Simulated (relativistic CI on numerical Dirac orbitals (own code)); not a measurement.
## Line list: Electric-dipole lines, No⁷⁴⁺

Method of calculation: Dirac-Coulomb-Breit CI, orbitals from a KLI potential per configuration, model QED (radiative potential, 1s self-energy scaled to tabulated hydrogen-like ionisation energies), unscaled Slater integrals (own radial code, finite nucleus).

Configuration list (outside the closed core [Ne]): 3s2 3p6 3d10, 3s2 3p6 3d9 4s, 3s2 3p6 3d9 4p, 3s2 3p6 3d9 4d, 3s2 3p5 3d10 4s, 3s2 3p6 3d9 4f, 3s2 3p6 3d8 4s2, 3s2 3p5 3d10 4p, 3s2 3p6 3d8 4s 4p, 3s2 3p5 3d10 4d, 3s2 3p6 3d9 5s, 3s2 3p6 3d8 4s 4d, 3s2 3p6 3d8 4p2, 3s2 3p5 3d10 4f, 3s2 3p5 3d9 4s2, 3s 3p6 3d10 4s, 3s2 3p6 3d9 5p, 3s2 3p6 3d8 4p 4d, 3s2 3p6 3d9 5d, 3s2 3p5 3d9 4s 4p, 3s2 3p6 3d9 5f, 3s2 3p6 3d9 5g, 3s 3p6 3d10 4p, 3s2 3p6 3d8 4d2, 3s2 3p5 3d9 4s 4d, 3s2 3p5 3d9 4p2, 3s2 3p4 3d10 4s2, 3s 3p6 3d9 4s2, 3s2 3p6 3d9 6s, 3s2 3p5 3d10 5s, 3s 3p6 3d10 4d, 3s2 3p5 3d9 4p 4d, 3s2 3p6 3d9 6p, 3s2 3p6 3d9 6d, 3s2 3p4 3d10 4s 4p, 3s2 3p5 3d10 5p. Levels of other configurations are missing.

| λ vac (nm) | Lower | Upper | A (s⁻¹) | gf | Branching (%) |
| --- | --- | --- | --- | --- | --- |
| 0.18161 | 3s2 3p6 3d10 1S_0 [1] | 3s2 3p6 3d9 5f 1P°_1 [156] | 6.03e+14 | 8.95e-01 | 88.0 |
| 0.18945 | 3s2 3p6 3d10 1S_0 [1] | 3s2 3p6 3d9 5f 1P°_1 [125] | 6.57e+14 | 1.06e+00 | 88.7 |
| 0.23102 | 3s2 3p6 3d10 1S_0 [1] | 3s2 3p5 3d10 4d 1P°_1 [69] | 5.55e+14 | 1.33e+00 | 98.6 |
| 0.24578 | 3s2 3p6 3d10 1S_0 [1] | 3s2 3p6 3d9 4f 1P°_1 [59] | 1.65e+15 | 4.48e+00 | 99.9 |
| 0.25946 | 3s2 3p6 3d10 1S_0 [1] | 3s2 3p6 3d9 4f 1P°_1 [51] | 1.29e+15 | 3.90e+00 | 100.0 |
| 0.29049 | 3s2 3p6 3d9 4s 3D_3 [2] | 3s2 3p5 3d9 4s2 3F°_4 [274] | 9.26e+13 | 1.05e+00 | 96.0 |
| 0.54026 | 3s2 3p6 3d9 4p 3F°_4 [10] | 3s2 3p6 3d9 5d 3G_5 [103] | 4.18e+13 | 2.01e+00 | 90.2 |
| 0.57275 | 3s2 3p6 3d9 4d 3G_3 [32] | 3s2 3p6 3d9 5f 3H°_4 [153] | 7.80e+13 | 3.45e+00 | 92.4 |
| 0.57308 | 3s2 3p6 3d9 4d 3G_4 [17] | 3s2 3p6 3d9 5f 3H°_5 [112] | 7.81e+13 | 4.23e+00 | 92.5 |
| 0.57377 | 3s2 3p6 3d9 4d 3F_3 [19] | 3s2 3p6 3d9 5f 3G°_4 [115] | 5.79e+13 | 2.57e+00 | 68.9 |
| 0.59854 | 3s2 3p6 3d9 4d 3G_5 [27] | 3s2 3p6 3d9 5f 3H°_6 [116] | 8.44e+13 | 5.89e+00 | 99.4 |
| 0.59863 | 3s2 3p6 3d9 4d 3G_4 [48] | 3s2 3p6 3d9 5f 3H°_5 [158] | 8.42e+13 | 4.98e+00 | 99.4 |
| 0.59982 | 3s2 3p6 3d9 4d 3F_4 [30] | 3s2 3p6 3d9 5f 3G°_5 [121] | 7.17e+13 | 4.25e+00 | 84.8 |
| 0.65612 | 3s2 3p6 3d9 4f 3H°_4 [52] | 3s2 3p6 3d9 5g 3I_5 [166] | 1.45e+14 | 1.03e+01 | 96.6 |
| 0.65665 | 3s2 3p6 3d9 4f 3H°_5 [37] | 3s2 3p6 3d9 5g 3I_6 [127] | 1.45e+14 | 1.21e+01 | 96.5 |
| 0.65695 | 3s2 3p6 3d9 4f 3D°_2 [38] | 3s2 3p6 3d9 5g 3F_3 [129] | 8.68e+13 | 3.93e+00 | 57.4 |
| 0.65826 | 3s2 3p6 3d9 4f 3F°_3 [40] | 3s2 3p6 3d9 5g 3G_4 [131] | 1.02e+14 | 5.99e+00 | 68.2 |
| 0.65868 | 3s2 3p6 3d9 4f 3G°_4 [41] | 3s2 3p6 3d9 5g 3H_5 [130] | 1.23e+14 | 8.77e+00 | 82.0 |
| 0.65932 | 3s2 3p6 3d9 4f 3G°_3 [57] | 3s2 3p6 3d9 5g 3H_4 [170] | 1.28e+14 | 7.53e+00 | 86.0 |
| 0.66518 | 3s2 3p6 3d9 4f 3P°_2 [58] | 3s2 3p6 3d9 5g 3D_3 [174] | 1.28e+14 | 5.96e+00 | 90.9 |
| 0.66525 | 3s2 3p6 3d9 4f 3H°_6 [42] | 3s2 3p6 3d9 5g 3I_7 [132] | 1.47e+14 | 1.46e+01 | 99.7 |
| 0.66560 | 3s2 3p6 3d9 4f 1D°_2 [43] | 3s2 3p6 3d9 5g 1F_3 [133] | 1.09e+14 | 5.08e+00 | 73.3 |
| 0.66628 | 3s2 3p6 3d9 4f 3H°_5 [60] | 3s2 3p6 3d9 5g 3I_6 [175] | 1.47e+14 | 1.27e+01 | 99.7 |
| 0.66753 | 3s2 3p6 3d9 4f 3F°_4 [44] | 3s2 3p6 3d9 5g 3G_5 [137] | 1.21e+14 | 8.91e+00 | 82.3 |
| 0.66759 | 3s2 3p6 3d9 4f 3F°_3 [62] | 3s2 3p6 3d9 5g 3F_4 [176] | 1.29e+14 | 7.76e+00 | 89.3 |
| 0.66796 | 3s2 3p6 3d9 4f 3G°_4 [63] | 3s2 3p6 3d9 5g 3H_5 [177] | 1.36e+14 | 1.00e+01 | 92.6 |
| 0.66842 | 3s2 3p6 3d9 4f 3G°_5 [45] | 3s2 3p6 3d9 5g 3H_6 [136] | 1.32e+14 | 1.15e+01 | 89.9 |
| 0.66885 | 3s2 3p6 3d9 4f 1F°_3 [46] | 3s2 3p6 3d9 5g 3F_4 [135] | 1.13e+14 | 6.81e+00 | 76.4 |
| 0.70468 | 3s2 3p6 3d9 4p 3F°_4 [10] | 3s2 3p6 3d9 5s 3D_3 [80] | 3.48e+13 | 1.81e+00 | 49.6 |
| 1.3614 | 3s2 3p6 3d9 4p 3F°_3 [5] | 3s2 3p5 3d10 4p 3D_2 [24] | 7.58e+12 | 1.05e+00 | 79.8 |
| 1.3642 | 3s2 3p6 3d9 4s 3D_3 [2] | 3s2 3p5 3d10 4s 3P°_2 [14] | 7.16e+12 | 9.99e-01 | 87.5 |
| 1.4993 | 3s2 3p6 3d9 4p 3P°_2 [4] | 3s2 3p6 3d9 4d 3F_3 [19] | 4.92e+12 | 1.16e+00 | 43.5 |
| 1.5017 | 3s2 3p6 3d9 4p 3F°_3 [5] | 3s2 3p6 3d9 4d 3F_3 [19] | 6.31e+12 | 1.49e+00 | 55.9 |
| 1.5096 | 3s2 3p6 3d9 4p 3P°_2 [4] | 3s2 3p6 3d9 4d 3D_2 [18] | 7.94e+12 | 1.36e+00 | 83.8 |
| 1.5121 | 3s2 3p6 3d9 4p 3F°_2 [8] | 3s2 3p6 3d9 4d 3G_3 [32] | 1.10e+13 | 2.64e+00 | 99.4 |
| 1.5138 | 3s2 3p6 3d9 4p 3F°_3 [5] | 3s2 3p6 3d9 4d 3G_4 [17] | 1.09e+13 | 3.38e+00 | 99.4 |
| 1.5153 | 3s2 3p5 3d10 4p 3D_2 [24] | 3s2 3p5 3d10 4d 3F°_3 [66] | 1.10e+13 | 2.65e+00 | 61.1 |
| 1.6287 | 3s2 3p6 3d9 4s 3D_3 [2] | 3s2 3p6 3d9 4p 3D°_3 [13] | 5.25e+12 | 1.46e+00 | 56.3 |
| 1.6358 | 3s2 3p6 3d9 4s 1D_2 [3] | 3s2 3p6 3d9 4p 3D°_3 [13] | 4.07e+12 | 1.14e+00 | 43.7 |
| 1.6456 | 3s2 3p6 3d9 4s 1D_2 [3] | 3s2 3p6 3d9 4p 1P°_1 [12] | 7.80e+12 | 9.50e-01 | 9.3 |
| 1.6457 | 3s2 3p6 3d9 4s 3D_2 [7] | 3s2 3p6 3d9 4p 3F°_3 [21] | 9.11e+12 | 2.59e+00 | 100.0 |
| 1.6467 | 3s2 3p6 3d9 4s 3D_3 [2] | 3s2 3p6 3d9 4p 3F°_4 [10] | 9.06e+12 | 3.31e+00 | 100.0 |
| 1.6479 | 3s2 3p5 3d10 4s 3P°_2 [14] | 3s2 3p5 3d10 4p 3D_3 [53] | 9.15e+12 | 2.61e+00 | 57.3 |
| 1.6493 | 3s2 3p6 3d9 4s 1D_2 [3] | 3s2 3p6 3d9 4p 1D°_2 [11] | 6.85e+12 | 1.40e+00 | 82.4 |
| 3.5079 | 3s2 3p6 3d9 4p 3F°_4 [10] | 3s2 3p6 3d9 4d 3G_5 [27] | 1.17e+12 | 2.38e+00 | 99.5 |

Terms are leading LS components. Brackets give the number of a level in order of energy, since labels repeat. The list gives strong lines, with weight on those to low levels, without lines whose two gauges differ by over a factor of 2.5, among the lowest 400 of 2323 levels, so that lines to higher ones, which can be the strongest, are missing. Levels whose partners in the same complex of configurations lie outside the list can be far off, and so can their lines. Rates are taken at the computed energies, electric ones in the length gauge.

At this charge energies of transitions that change n are usually good to better than 1 %, and those within a shell (Δn = 0) to a few per cent.

LS names give the leading component of a level, which can be under half, so a name can repeat, a term be missing and a line seem to break the LS rules.

Timing: the run behind this took 3.8 s of wall time on one thread (processor not recorded).
